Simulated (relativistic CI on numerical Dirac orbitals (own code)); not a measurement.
Computed by Dirac-Coulomb-Breit CI, orbitals from a KLI potential per configuration, a model potential for QED, unscaled Slater integrals (own radial code, finite nucleus).

CI space (outside the closed core [Ne]): 3s2.3p6.3d7, 3s2.3p5.3d8, 3s2.3p4.3d9, 3s.3p6.3d8, 3p6.3d9, 3s.3p5.3d9, 3s2.3p6.3d6.4s, 3s2.3p6.3d6.4p, 3s2.3p4.3d8.4s, 3s2.3p6.3d6.4d, 3s2.3p4.3d8.4p, 3s2.3p5.3d7.4s, 3s2.3p6.3d6.4f, 3s2.3p4.3d8.4d, 3s2.3p5.3d7.4p, 3s.3p5.3d8.4s, 3s.3p5.3d8.4p, 3s2.3p6.3d5.4s2, 3s2.3p5.3d7.4d, 3s.3p5.3d8.4d, 3s2.3p6.3d5.4s.4p, 3s.3p6.3d7.4s, 3s2.3p5.3d7.4f, 3p6.3d8.4s, 3s2.3p6.3d6.5s, 3s2.3p6.3d5.4s.4d, 3s.3p6.3d7.4p, 3s2.3p6.3d6.5p, 3s2.3p5.3d6.4s2, 3p6.3d8.4p, 3s2.3p6.3d6.5d, 3s2.3p6.3d6.5f, 3s.3p6.3d6.4s2, 3s2.3p5.3d7.5s. Levels of other configurations are missing.

At this charge energies of transitions that change n are usually good to better than 1 %, and those within a shell (Δn = 0) to a few per cent.

Outline of the computed level scheme of Ra LXIV. Lowest level of each configuration: 3s2.3p6.3d7 4F_9/2 at 0.000 eV; 3s2.3p5.3d8 4G°_11/2 at 588.465 eV.

Some strong electric-dipole decays among the lowest 45 levels: 3s2.3p5.3d8 4D°_7/2 → 3s2.3p6.3d7 4F_9/2 (4.0e+12 s⁻¹); 3s2.3p5.3d8 2G°_7/2 → 3s2.3p6.3d7 4F_9/2 (3.3e+12 s⁻¹); 3s2.3p5.3d8 4S°_3/2 → 3s2.3p6.3d7 4P_5/2 (3.3e+12 s⁻¹); 3s2.3p5.3d8 2G°_9/2 → 3s2.3p6.3d7 2H_11/2 (3.1e+12 s⁻¹); 3s2.3p5.3d8 2P°_3/2 → 3s2.3p6.3d7 2D_5/2 (2.9e+12 s⁻¹); 3s2.3p5.3d8 2P°_1/2 → 3s2.3p6.3d7 2P_3/2 (2.5e+12 s⁻¹); 3s2.3p5.3d8 2G°_7/2 → 3s2.3p6.3d7 2H_9/2 (2.1e+12 s⁻¹); 3s2.3p5.3d8 4D°_5/2 → 3s2.3p6.3d7 4F_7/2 (2.1e+12 s⁻¹).

LS names give the leading component of a level, which can be under half, so a name can repeat, a term be missing and a line seem to break the LS rules.

Time and hardware: the run behind this needed 9.8 s on one thread (processor not recorded).
